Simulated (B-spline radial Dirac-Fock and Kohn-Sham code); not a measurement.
## Kohn-Sham estimates against Dirac-Fock for the levels of Bh⁴⁺

System: the Bh⁴⁺ ion, configuration [Rn] 5f14 6d3 (predicted ground configuration).

The density-functional columns are spherical, spin-unpolarised Dirac-Kohn-Sham results without Breit or QED terms: −ε is minus the orbital energy of the initial state and ΔSCF the difference of two total energies. The reference in the last column comes from relaxed Dirac-Fock hole states (ΔSCF) with Breit and QED corrections and a finite nucleus. All numbers are from a B-spline atomic structure program, in eV; a selection of levels is shown. For the 1s level of heavy atoms much of the gap between ΔSCF and the reference is the Breit and QED part, -1273.0 eV here; for other levels the error of the functional can be larger.

```
level    LDA −ε  LDA ΔSCF    PBE −ε  PBE ΔSCF  Dirac-Fock
    K  169169.7  170183.8  169289.1  170308.1    168887.1
   L1   33653.2   33853.7   33675.1   33875.2     33828.8
   L2   32722.8   32994.3   32734.9   33006.4     32783.6
   L3   24341.3   24525.6   24344.5   24528.4     24501.0
   M1    8922.7    8983.0    8928.6    8988.8      9058.7
   M2    8473.6    8540.3    8476.5    8543.1      8574.7
   M3    6468.7    6521.4    6469.3    6521.8      6579.2
   M4    5760.6    5824.9    5760.3    5824.6      5844.2
   M5    5398.4    5458.6    5398.0    5458.2      5487.3
   N1    2504.2    2530.4    2506.6    2532.8      2588.2
   N2    2288.2    2314.9    2289.3    2316.0      2358.2
   N3    1727.6    1750.4    1728.3    1751.0      1796.2
   N4    1388.4    1411.9    1388.4    1411.8      1440.4
   N5    1293.6    1316.2    1293.5    1316.0      1345.3
   N6     846.8     871.3     846.2     870.7       876.2
   N7     819.5     843.5     818.9     842.9       849.5
   O1     645.8     659.6     645.4     659.2       682.2
   O2     551.9     565.5     551.2     564.8       581.8
   O3     396.9     409.2     397.1     409.4       430.0
   O4     259.7     271.5     259.6     271.4       282.4
   O5     237.2     248.7     237.2     248.8       260.0
   O6     79.95     90.16     79.71     89.92       87.98
   O7     75.83     85.90     75.60     85.67       83.98
   P1     138.8     147.6     138.3     147.2       151.7
   P2     107.6     116.0     107.1     115.5       116.1
   P3     79.08     86.53     78.71     86.14       86.34
 P4,5     42.55     48.54     42.13     48.11       46.84
```

Question: Order the estimates of the K (1s) level by their distance from the Dirac-Fock value, nearest first.
A. LDA ΔSCF
B. LDA −ε
C. PBE ΔSCF
D. PBE −ε

Answer: B (282.7 eV), D (402.0 eV), A (1296.8 eV), C (1421.0 eV).

An eigenvalue near the reference for a deep level is a cancellation of errors: it lacks relaxation, carries self-interaction and omits Breit and QED terms.

Values without a named source are computed, but for edge energies of neutral atoms, which are taken from tables.
